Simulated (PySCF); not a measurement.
C6H11OPS.
Numbering: `[CH3:1][O:2][C:3]1=[CH:4][CH2:5][P@@:6]([CH3:7])(=[S:8])[CH2:9]1` (hydrogens: H10, H11, H12 on C1; H13 on C4; H14, H15 on C5; H16, H17, H18 on C7; H19, H20 on C9)

Level: PBE0/pcSseg-1 in PySCF, non-relativistic, on one gas-phase PBE0-D3(BJ)/def2-SVP geometry that isn't relaxed in the solvent. The solvent is an IEF-PCM continuum (Bondi radii, 1.10 Å for H, scaled by 1.2). Specific hydrogen bonds and non-electrostatic terms are outside this model.

Gas phase at PBE0/pcSseg-1: HOMO -6.35 eV, LUMO 0.28 eV, dipole 5.78 D.

**Question.** What does the continuum do to the energy, the frontier levels and the dipole at PBE0/pcSseg-1 in benzene and chloroform?

**Answer.** 
```tsv
solvent	ε	E(solvent) − E(gas) (kcal/mol)	polarisation term (kcal/mol)	distortion of the solute (kcal/mol)	HOMO (eV)	LUMO (eV)	dipole (D)
benzene	2.271	-4.50	-4.97	0.47	-6.56	0.38	6.71
chloroform	4.711	-7.12	-8.31	1.19	-6.63	0.43	7.26
```

The polarisation term is half the interaction of the solute with the surface charges that it induces; the rest is the cost of distorting the solute's density. The sum is the electrostatic part of solvation alone. From benzene to chloroform the lowering changes by a factor 1.58, Onsager's factor (ε − 1)/(2ε + 1) by 1.55 and ε itself by 2.1.

**Question.** Which radius a makes the point-dipole formula ΔE = −[(ε − 1)/(2ε + 1)]·μ²/a³ give the value in chloroform, with the gas-phase dipole?

**Answer.** μ = 2.274 au and |ΔE| = 0.01134 Eh give a = 2.89 Å; the farthest nucleus lies 4.04 Å from the centroid of the nuclei, so such a sphere wouldn't even hold the nuclei. The formula assumes a rigid point dipole at the centre of a sphere.

**Question.** Which Hirshfeld charges (PBE0/pcSseg-1) respond most in benzene (means over atoms taken as equivalent)?

**Answer.** 
```csv
atoms,environment,gas (e),solvent (e),change
S8,sulfur bonded to P,-0.349,-0.392,-0.043
P6,phosphorus bonded to 3 C and S,+0.352,+0.357,+0.005
O2,ether oxygen,-0.102,-0.106,-0.004
H13,vinylic hydrogen,+0.041,+0.045,+0.004
H15,methylene hydrogen,+0.049,+0.053,+0.004
H19,methylene hydrogen,+0.054,+0.057,+0.003
```

**Question.** Which Mayer bond orders change most in benzene?

**Answer.** 
```tsv
bond	length (Å)	gas	solvent	change
P6–S8	1.943	1.744	1.673	-0.071
P6–C7	1.821	0.946	0.959	+0.013
C5–P6	1.848	0.878	0.890	+0.012
P6–C9	1.847	0.870	0.882	+0.012
C1–O2	1.403	0.906	0.899	-0.007
C5–H15	1.102	0.932	0.929	-0.003
C7–H16	1.099	0.947	0.944	-0.003
C7–H17	1.099	0.947	0.944	-0.003
```

**Question.** How do the nuclear quadrupole coupling constants eQVzz/h respond in benzene?

**Answer.** 
| nucleus | Q (barn) | gas (MHz) | solvent (MHz) | η gas | η solvent |
| --- | --- | --- | --- | --- | --- |
| 17O at O2 | -0.0256 | -11.23 | -11.17 | 0.62 | 0.62 |
| 33S at S8 | -0.06781 | -36.83 | -36.22 | 0.10 | 0.09 |

Cost: 3 timed runs behind this (PBE0/pcSseg-1 NMR shielding; inputs of 20 atoms) took 76 to 80 s of wall time each, on one thread (processor not recorded).
